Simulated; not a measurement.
Species: Tb3+. Configuration: [Kr] 4d10 4f8 5s1 5p6 6p1 (not the ground configuration). All-electron calculation, Dirac Kohn-Sham, BLYP, spin-unpolarised, spherical densities, finite nucleus; open shells are shared between the two j in proportion to 2j + 1; Fermi nuclear charge, rms radius 5.06 fm. Program: a radial shooting solver on a logarithmic mesh with Libxc functionals.

X-ray form factor f0, the Fourier transform of the density (f0(0) = 62):

| sin(theta)/lambda (1/angstrom) | f0 (electrons) |
|---|---|
| 0.05 | 61.201 |
| 0.1 | 59.119 |
| 0.15 | 56.348 |
| 0.2 | 53.289 |
| 0.25 | 50.126 |
| 0.3 | 46.984 |
| 0.4 | 41.183 |
| 0.5 | 36.306 |
| 0.6 | 32.247 |
| 0.8 | 25.877 |
| 1 | 21.372 |
| 1.25 | 17.778 |
| 1.5 | 15.463 |
| 2 | 11.887 |

Time and hardware: the run behind this took 0.19 s of wall time on one thread (processor not recorded).
